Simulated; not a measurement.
Reaction (redistribution): `C=C(F)[SiH2][O][AlH2]` + `C=[CH][AlH2]` → `C=C(F)[SiH2][AlH2]` + `C=C[O][AlH2]`

Computed with an electronic-structure code on PBE0-D4/def2-TZVP structures; ΔE is electronic, products minus reactants. CCSD(T)/CBS adds triple-zeta CCSD(T) − MP2 to the extrapolated MP2 energy (def2 sets, frozen cores). Functionals use def2-TZVPP. One conformer a species, not always the lowest. Close contacts that the SMILES don't draw, and that count in the energies: Al···F 2.08 Å in `C=C(F)[SiH2][O][AlH2]`.

| level | ΔE (kJ/mol) |
| --- | --- |
| PBE-D4 | 160.4 |
| SCS-MP2/def2-QZVPP | 215.4 |

(1) What does CCSD(T)/CBS give? (Best estimate.)

Largest T1 diagnostic among the species: 0.013.

Answers

(1) The program gave: +205.4 kJ/mol. The listed levels differ from it by -45.0, 10.0 kJ/mol.

The D4 term adds +5.6 kJ/mol with B3LYP and +2.8 kJ/mol with PBE0; it sums over pairs of atoms, weighted by their polarisabilities, and B3LYP, whose exchange is more repulsive, gets the larger term. From PBE to PBE0 (25 % exact exchange), in def2-TZVPP and without D4, ΔE moves by +13.0 kJ/mol.

B3LYP here is the variant with VWN-RPA as its local correlation; programs differ in this.

CCSD(T)/CBS has its own doubt, a few kJ/mol and more with outer-core shells, so smaller differences from it don't rank the levels.

Wall-clock times of runs on species here (8 to 12 atoms): PBE-D4/def2-TZVPP single point (4 runs), 2.7 to 3.8 s each on 2 to 4 threads; PBE0-D4/def2-TZVP vibrational analysis (2 runs), 1.8 to 2.1 min each on 2 threads. The processor was Arm Neoverse V1 (where recorded). Some hosts were shared, and the program was a development build.
